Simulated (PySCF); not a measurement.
C₅H₉O₂ (SMILES [CH2]C(C)OC(C)=O), doublet (typed; the unrestricted solution is spin-contaminated), at a GFN2-xTB geometry, with bond 8-1 at 1.6 times its length.

Input for PySCF:
```python
from pyscf import gto, scf

mol = gto.M(
    atom='''
C    -1.932261   -0.878778   -1.083091
C    -1.166158   -0.145119   -0.070819
C    -1.756329    1.225645    0.265265
O     0.190738    0.013076   -0.546600
C     1.176831   -0.116732    0.339642
C     2.519782    0.059011   -0.321145
O     1.009767   -0.361915    1.506182
H    -1.158580   -2.074603   -2.036379
H    -2.960935   -0.642488   -1.260838
H    -1.085496   -0.723274    0.873416
H    -1.769976    1.850926   -0.624065
H    -2.770125    1.104729    0.635054
H    -1.156159    1.710253    1.031546
H     2.905722   -0.924502   -0.582955
H     2.419937    0.652109   -1.224517
H     3.210519    0.524972    0.375494
''',
    basis='6-31g*',
    charge=0,
    spin=1,
    verbose=4,
)

mf = scf.UHF(mol)
mf = mf.density_fit(auxbasis='def2-universal-jkfit')
mf.kernel()
mf.analyze()
```

**Question.** Estimate the nuclear repulsion energy that PySCF with DF-HF/6-31G* returns for this input.

**Answer.** 308.9435 Eh

**Question.** What is the computed <S^2> (DF-HF/6-31G*)?

**Answer.** 1.102

**Question.** What number of basis functions does DF-HF/6-31G* give?

**Answer.** 116

**Question.** Estimate the dipole moment that DF-HF/6-31G* returns for this input.

**Answer.** 1.89 D

**Question.** Give the total energy at the level DF-HF/6-31G*.

**Answer.** -344.1755 Eh

**Question.** What HOMO energy does DF-HF/6-31G* give?

**Answer.** -10.33 eV

These values belong to the state on which the SCF converged, which isn't shown to be the lowest.
